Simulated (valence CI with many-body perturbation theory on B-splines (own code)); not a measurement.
At⁶⁴⁺ in three bases

Calculated by valence CI with perturbative core correlation (CI+MBPT): three valence electrons over a frozen Dirac-Fock core [Ar], radial functions for each j: 7 s, 7 p, 8 d, 6 f, 4 g, 1 h, with the one-electron correlation potential Σ1, the two-electron term Σ2, the three-electron term Σ3, Breit, model QED; selected CI, second order for the rest, scaled by the run's own slope (own B-spline code, finite nucleus).

The last digits are not significant, and no measured levels were compared; by estimate large intervals hold to a few tenths of a per cent, small ones and those within an open d or f shell to about a per cent. The list stops below the first excitations out of the core. Only levels of the ground parity were solved; by the run's estimate the other parity begins above the list, which can be wrong where configurations are misplaced.

The reference run has the lowest level (3d3/2^3) J=3/2 and an ionisation energy of 7231.14 eV. Its largest variational space holds 4660 state functions.

Levels are named by their leading jj configuration (3d3/2^4 stands for four electrons in 3d with j = 3/2), which in mixed levels can hold well under half, so a name can repeat and another be missing. Letters in brackets count levels of one name in rising energy.

Changed runs:
A. basis 6 s, 6 p, 5 d, 5 f, 1 g
B. basis 5 s, 5 p, 4 d, 4 f

Excitation energies of the reference run in cm⁻¹, and shifts in cm⁻¹:

```
                    Level  Reference      A      B
(3d3/2^2 3d5/2) J=5/2 [a]    1066020   -255   -447
    (3d3/2^2 3d5/2) J=3/2    1124130   -143   -139
    (3d3/2^2 3d5/2) J=9/2    1154480    +84   +290
    (3d3/2^2 3d5/2) J=7/2    1162960    +29   +148
    (3d3/2^2 3d5/2) J=1/2    1176400   +2.6   +160
(3d3/2^2 3d5/2) J=5/2 [b]    1413910   +301   +701
    (3d3/2 3d5/2^2) J=7/2    2211650   -248   -397
   Ionisation energy (eV)    7231.14  -0.07  -0.11
```

Time and hardware: 3 timed runs behind this needed 15 to 18 s of wall time each, on one thread of Arm Neoverse V1. The hosts were shared, so the times are rough.
